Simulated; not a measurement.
Reactions of `FBO[SiH2][SiH3]`.

Computed with an electronic-structure code on PBE0-D4/def2-TZVP structures; ΔE is electronic, products minus reactants. CCSD(T)/CBS is the MP2 limit (def2-TZVPP, def2-QZVPP) plus CCSD(T) − MP2 in def2-TZVPP, frozen cores. This one scheme is used for every species. Functionals use def2-TZVPP. Elements past krypton have def2 core potentials. For Ga, Sc, Te outer-core shells are correlated without core-valence functions, which leaves a few kJ/mol of doubt a bond. Scalar relativity is left out up to krypton. Each species was taken in one conformer, which may not be the lowest.

```tsv
reaction	r2SCAN-D4 (kJ/mol)
`FBO[SiH2][SiH3]` + `FC[SiH2][SiH3]` → `[SiH3][SiH2][SiH2][SiH3]` + `FBOCF`	90
`FBO[SiH2][SiH3]` + `[OH][Sc]([OH])[OH]` → `[OH][Sc]([OH])[O][SiH3]` + `FBO[SiH3]`	-110
`FBO[SiH2][SiH3]` + `[OH][GaH][SH]` → `[SiH3][O][GaH][SH]` + `FBO[SiH3]`	-97
`FBO[SiH2][SiH3]` + `OCS` → `FBOCS` + `O[SiH2][SiH3]`	-4
`FBO[SiH2][SiH3]` + `[NH2][AlH][OH]` → `[NH2][AlH][O][SiH2][SiH3]` + `OBF`	-25
`FBO[SiH2][SiH3]` + `N=C[SiH2]O` → `OBO[SiH2][SiH3]` + `N=C[SiH2]F`	-19
`FBO[SiH2][SiH3]` + `CBSCF` → `FBSCF` + `CBO[SiH2][SiH3]`	33
`FBO[SiH2][SiH3]` + `C[Si](O)(F)F` → `CBO[SiH2][SiH3]` + `O[Si](F)(F)F`	21
`FBO[SiH2][SiH3]` + `[SiH3]SS` → `[SiH3]SS[SiH3]` + `FBO[SiH3]`	-58
`FBO[SiH2][SiH3]` + H₂Te → `[SiH3][SiH2][TeH]` + `OBF`	15
```

(1) Give the CCSD(T)/CBS values in the same order. (Estimate.)

Largest T1 diagnostic: 0.016, for `[OH][Sc]([OH])[OH]`.

## Answers

(1) The calculation gave: 98, -120, -106, -1, -25, -19, 34, 15, -65, 13 kJ/mol.

Wall-clock times of runs on species here (3 to 14 atoms): PBE0-D4/def2-TZVPP single point (27 runs), 0.25 to 6 s each on 2 to 4 threads; PBE0-D4/def2-TZVP vibrational analysis (22 runs), 1.5 s to 5.4 min each on 2 to 4 threads, plus one NVIDIA H100 GPU for one of the runs. They ran on various AMD EPYC, Arm Neoverse and Intel Xeon processors (where recorded). Some hosts and some GPUs were shared with other jobs. The program was a development build.
